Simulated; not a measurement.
Reactions of `C[CH2][Al]([SH])[O]C`.

Isolated molecules relaxed with PBE0-D4/def2-TZVP; ΔE leaves out vibrations. CBS: MP2 limit from def2 TZ/QZ plus the TZ coupled-cluster correction, frozen cores. This one scheme is used for every species. Double bonds are as drawn, so ΔE can hold a change between cis and trans. Functionals use def2-TZVPP. For Br outer-core shells are correlated without core-valence functions, which leaves a few kJ/mol of doubt a bond. Scalar relativity is left out up to krypton. One conformer a species, not always the lowest.

```tsv
reaction	CCSD(T)/CBS(def2) (kJ/mol)
`C[CH2][Al]([SH])[O]C` + `COC(=O)O` → `CCOC(=O)OC` + `C[O][AlH][SH]`	?
`C[CH2][Al]([SH])[O]C` + `C#COC=O` → `C[CH2][AlH][SH]` + `C#COC(=O)OC`	126
`C[CH2][Al]([SH])[O]C` + H₂O → `C[CH2][Al]([OH])[SH]` + CH₃OH	0
`C[CH2][Al]([SH])[O]C` + `C=C(C)CCC` → `C=C(C)C(CC)CC` + `C[O][AlH][SH]`	?
`C[CH2][Al]([SH])[O]C` + H–F → `C[O][Al]([F])[SH]` + ethane	-189
`C[CH2][Al]([SH])[O]C` + `C=CCS` → `C[O][AlH][SH]` + `C=CCSCC`	23
`C[CH2][Al]([SH])[O]C` + `F/C=C/Br` → `C[O][Al]([F])[SH]` + `CC/C=C\Br`	-257
`C[CH2][Al]([SH])[O]C` + H₂ → `C[CH2][AlH][SH]` + CH₃OH	118
`C[CH2][Al]([SH])[O]C` + H₂O → `C[O][Al]([OH])[SH]` + ethane	?
```

Q: Fill in the missing values. (An estimate is asked.)

A: Computed: `C[CH2][Al]([SH])[O]C` + `COC(=O)O` → `CCOC(=O)OC` + `C[O][AlH][SH]`: +62.0 kJ/mol; `C[CH2][Al]([SH])[O]C` + `C=C(C)CCC` → `C=C(C)C(CC)CC` + `C[O][AlH][SH]`: +23.7 kJ/mol; `C[CH2][Al]([SH])[O]C` + H₂O → `C[O][Al]([OH])[SH]` + ethane: -136.4 kJ/mol.

Largest T1 diagnostic: 0.016, for `C#COC=O`.

Wall-clock times of runs on species here (2 to 24 atoms): PBE0-D4/def2-TZVPP single point (21 runs), 0.05 to 8.5 s each on 2 to 4 threads, plus one NVIDIA H100 GPU for 6 of the runs; PBE0-D4/def2-TZVP vibrational analysis (15 runs), 0.15 s to 6.4 min each on 2 to 4 threads, plus one NVIDIA H100 GPU for 2 of the runs. They ran on various AMD EPYC, Arm Neoverse and Intel Xeon processors (where recorded). Some hosts and some GPUs were shared, and the program was a development build.
